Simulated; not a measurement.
Reactions of `F[SiH](F)O[SiH2]Cl`.

Isolated molecules relaxed with PBE0-D4/def2-TZVP; ΔE leaves out vibrations. CBS: MP2 limit from def2 TZ/QZ plus the TZ coupled-cluster correction, frozen cores. This one scheme is used for every species, atoms too. DFT in def2-TZVPP. No spin–orbit coupling; open shells (•) take unrestricted orbitals. Spin–orbit coupling would lower the free atoms: a little for Cl. def2 core potentials past Kr. Bonds to I are less sure, by a few kJ/mol each and by 10 to 20 or more in all where they break to atoms, as the def2 sets lack core-valence functions. Each species was taken in one conformer, which may not be the lowest.

```
                                                               reaction  CCSD(T)/CBS(def2) (kJ/mol)
                `F[SiH](F)O[SiH2]Cl` + H₂O → `O[SiH](F)O[SiH2]Cl` + H–F                          37
               `F[SiH](F)O[SiH2]Cl` + HCl → `F[SiH](Cl)O[SiH2]Cl` + H–F                          51
             `F[SiH](F)O[SiH2]Cl` + `C=C` → `C=C[SiH2]O[SiH](F)F` + HCl                          97
`F[SiH](F)O[SiH2]Cl` + `S[SiH2]Cl` → `Cl[SiH2]S[SiH2]Cl` + `O[SiH](F)F`                          49
  `F[SiH](F)O[SiH2]Cl` + `CNC(C)C` → `CC(C)N(C)[SiH2]Cl` + `O[SiH](F)F`                           ?
                 `F[SiH](F)O[SiH2]Cl` + HI → `Cl[SiH2]I` + `O[SiH](F)F`                           ?
                   `F[SiH](F)O[SiH2]Cl` + H₂ → `F[SiH](F)O[SiH3]` + HCl                          87
                       `F[SiH](F)O[SiH2]Cl` → Cl• + `F[SiH](F)O[SiH2]`•                         493
    `F[SiH](F)O[SiH2]Cl` + `N[SiH3]` → `N[SiH2][SiH2]Cl` + `O[SiH](F)F`                         120
             `F[SiH](F)O[SiH2]Cl` + CH₃OH → `CO[SiH](F)O[SiH2]Cl` + H–F                           ?
```

Task: Fill in the missing values. (Estimate.)

Result: The calculation gave: `F[SiH](F)O[SiH2]Cl` + `CNC(C)C` → `CC(C)N(C)[SiH2]Cl` + `O[SiH](F)F`: +49.0 kJ/mol; `F[SiH](F)O[SiH2]Cl` + HI → `Cl[SiH2]I` + `O[SiH](F)F`: +31.4 kJ/mol; `F[SiH](F)O[SiH2]Cl` + CH₃OH → `CO[SiH](F)O[SiH2]Cl` + H–F: +36.4 kJ/mol.

Largest T1 diagnostic: 0.013, for `F[SiH](F)O[SiH2]`•.

Wall times of runs on species here (2 to 19 atoms): PBE0-D4/def2-TZVPP single point (22 runs), 0.05 to 8 s each on 2 to 4 threads, plus one NVIDIA H100 GPU for 3 of the runs; CCSD(T)/def2-TZVPP single point (22 runs), 0.1 s to 9.6 min each on 2 to 4 threads, plus one NVIDIA H100 GPU for 4 of the runs; PBE0-D4/def2-TZVP relaxation (22 runs), 0.15 s to 2.7 min each on 2 to 4 threads, plus one NVIDIA H100 GPU for 4 of the runs; PBE0-D4/def2-TZVP vibrational analysis (18 runs), 0.15 s to 3.5 min each on 2 to 4 threads. They ran on various AMD EPYC, Arm Neoverse and Intel Xeon processors (where recorded). Some hosts and some GPUs were shared with other jobs. The program was a development build.
